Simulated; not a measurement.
Someone proposes this structure and relaxes it. [Cl5Si2]+ (intended: bonds 5 Cl–Si, 1 Si–Si), positions of Cl3 and Si4 exchanged.

```xyz
7

Cl     2.0267    -2.0600     0.1403
Si     1.3057    -0.2429     0.0106
Cl    -1.0790     0.1897    -0.0265
Si     2.5919     1.2318    -0.0471
Cl    -1.7309    -0.3335     1.7855
Cl    -1.2696     2.1455    -0.3748
Cl    -1.8447    -0.9306    -1.4879
```
Charge +1, spin multiplicity 1.

### Question
What does the optimisation end at, by PBE0-D3(BJ)/def2-TZVP, restricted?

### Answer
After 35 energy evaluations the energy has fallen by 264.5 kcal/mol and it rearranges. Against the start: No longer counted as bonds: Cl3–Cl6 (2.00 → 3.59 Å), Cl3–Cl7 (1.99 → 3.20 Å). Newly counted as bonds: Si2–Cl7 (3.56 → 2.02 Å), Si4–Cl6 (3.98 → 2.04 Å). The end point (C1): very flat minimum (lowest mode 20 cm⁻¹; its symmetry is not resolved).

Final geometry:
Distances (Å): Cl1–Si2 2.007, Si2–Cl3 2.413, Si2–Si4 2.514, Si2–Cl7 2.017, Cl3–Cl5 1.979, Si4–Cl6 2.041; angles (°): Cl1–Si2–Cl3 100.2, Cl1–Si2–Si4 119.7, Cl1–Si2–Cl7 112.9, Cl3–Si2–Si4 111.3, Cl3–Si2–Cl7 92.0, Si4–Si2–Cl7 115.9, Si2–Cl3–Cl5 104.8, Si2–Si4–Cl6 95.1.

Another start of this set ends 105.4 kcal/mol lower at this level (the intended structure, bonds 5 Cl–Si, 1 Si–Si; Cs). Bonds are judged by distance (1.2 times the sum of covalent radii, 1.32 for bridging hydrogen, 1.5 where pieces are held stiffly; atoms across a flat four-ring of two O, N, S or halogen bridges, and doubly bridged s-block atoms, are not joined).
